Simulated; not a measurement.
Values are calculated unless marked as measured or tabulated.
Problem. Code: a radial shooting solver on a logarithmic mesh with Libxc functionals. Model: scalar-relativistic Kohn-Sham, LDA (Slater exchange, Perdew-Wang correlation), spin-polarised, spherical densities, finite nucleus; open shells are filled with parallel spins first (spin-orbit coupling, left out, can overturn this in heavy ions); Fermi nuclear charge, rms radius of each element as measured or else 0.836 A^(1/3) + 0.57 fm. Response by self-consistent Sternheimer equations with the Hartree and adiabatic LDA kernel, the relativistic mass of each level held fixed and spin-orbit coupling left out. For heavy and open-shell atoms this level of theory can miss by tens of per cent. Rank Be, Zr, Tc, Rn, Cm2+, In2+, Lr, Fr+ (NIST ground configurations) by static dipole polarisability, largest first.

Solution. Lr 169.4, Zr 111.4, Tc 75.74, Be 43.78, Rn 35.63, Fr+ 20.50, Cm2+ 13.25, In2+ 12.71 bohr^3.

Run times: 8 timed runs behind this took 0.22 to 3.9 s of wall time each (median 2.3 s), on one thread (processor not recorded).
